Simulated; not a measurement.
Reactions of C2H4ClNOSi (`N[Si]1(Cl)C=C1O`).

Computed with an electronic-structure code on PBE0-D4/def2-TZVP structures; ΔE is electronic, products minus reactants. CCSD(T)/CBS adds triple-zeta CCSD(T) − MP2 to the extrapolated MP2 energy (def2 sets, frozen cores). This one scheme is used for every species, atoms too. Functionals use def2-TZVPP. No spin–orbit coupling; open shells (•) take unrestricted orbitals. Spin–orbit coupling would lower the free atoms: a little for C, Cl, O, Si. One conformer a species, not always the lowest.

| reaction | MP2/CBS(def2) (kJ/mol) | ωB97M-V (kJ/mol) | PBE-D4 (kJ/mol) | CCSD/CBS(def2) (kJ/mol) |
| --- | --- | --- | --- | --- |
| `N[Si]1(Cl)C=C1O` → `CO[SiH](Cl)C#N` | -140 | -133 | -104 | -148 |
| `N[Si]1(Cl)C=C1O` → 2 C• + Cl• + 4 H• + N• + O• + Si• | 4051 | 3951 | 4062 | 3839 |
| `N[Si]1(Cl)C=C1O` + H₂ → `OC1=C[SiH]1Cl` + NH₃ | 55 | 48 | 43 | 45 |
| `N[Si]1(Cl)C=C1O` → `C[SiH](Cl)N=C=O` | -219 | -219 | -222 | -215 |
| `N[Si]1(Cl)C=C1O` → `O[SiH](Cl)C1=CN1` | 108 | 117 | 117 | 108 |
| `N[Si]1(Cl)C=C1O` → `C[Si](O)(Cl)C#N` | -259 | -246 | -215 | -259 |

Task: Give the CCSD(T)/CBS values in the same order. (An estimate is asked.)

Result: Computed: -144, 3923, 48, -215, 106, -256 kJ/mol.

Largest T1 diagnostic: 0.014, for `C[SiH](Cl)N=C=O`.

Wall times of runs on species here (2 to 10 atoms): PBE-D4/def2-TZVPP single point (8 runs), 0.1 to 3.6 s each; CCSD(T)/def2-TZVPP single point (8 runs), 0.1 s to 4.1 min each. They ran on 2 to 4 threads of various AMD EPYC and Arm Neoverse processors (where recorded). Some hosts were shared with other jobs. The program was a development build.
